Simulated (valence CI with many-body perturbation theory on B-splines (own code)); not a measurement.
## Questions on Og¹⁰⁴⁺

Method: relativistic CI+MBPT: four valence electrons over a frozen Dirac-Fock core [Ne], radial functions for each j: 11 s, 11 p, 10 d, 8 f, 5 g, 2 h, with the one-electron correlation potential Σ1 (screened to all orders), the two-electron term Σ2, the three-electron term Σ3, Breit, model QED; selected single and double excitations, second order for the rest, scaled by the run's own slope (own B-spline code, finite nucleus).

The last digits are not significant, and no measured levels were compared; by estimate large intervals hold to a few tenths of a per cent, small ones and those within an open d or f shell to about a per cent. Among the levels kept, up to 900 cm⁻¹ of a level comes from second order outside the variational space, and about a tenth of that is noise between levels of different J, which matters for small intervals. The start configuration was taken from a lighter ion of the sequence.

Levels are named by their leading jj configuration (3d3/2^4 stands for four electrons in 3d with j = 3/2), which in mixed levels can hold well under half, so a name can repeat and another be missing.

Rates and lifetimes use the calculated energies. Strong lines usually hold to 10 to 20 %, long lifetimes can be off by a factor of two.

Task: What is the ground level?

Result: (3s^2 3p1/2^2) J=0, composition 67 % 3s2 3p2 3P + 33 % 3s2 3p2 1S.

Task: What is the ionisation energy?

Result: 22517 eV.

Task: Name the longest-lived excited levels whose lifetime is computed, and their main decay.

Result: (3s^2 3p1/2 3d3/2) J=2 at 4471 eV lives 32.0 ps, mostly by E1 to (3s^2 3p1/2 3p3/2) J=2; (3s^2 3p1/2 3p3/2) J=2 at 4086 eV lives 15.6 ps, mostly by E2 to (3s^2 3p1/2^2) J=0; (3s 3p1/2^2 3p3/2) J=2 at 4401 eV lives 14.2 ps, mostly by E1 to (3s^2 3p1/2 3p3/2) J=1.

Task: How well does LS coupling describe the low levels?

Result: Among the lowest 20 levels the leading LS term, summed over configurations, holds 58 % on average. For single configurations the figures are 55 % in LS and 94 % in jj coupling. Terms mix most in the J = 2 level at 5558 eV, where the leading one holds 27 %.

Task: Among levels below 13609 eV, which E1 lines absorb most strongly from the ground level?

Result: to (3s^2 3p1/2 3d3/2) J=1 at 0.2714 nm, f = 2.01; to (3s 3p1/2^2 3p3/2) J=1 at 0.2790 nm, f = 0.320; to (3s 3p1/2^2 4p1/2) J=1 at 0.1125 nm, f = 0.289.

Task: Where does the other parity begin?

Result: At (3s 3p1/2^2 3p3/2) J=2, 4401 eV.

Cost: the run behind this took 2.1 min on one thread of Arm Neoverse V1. The host was shared with other jobs, which can slow a run.
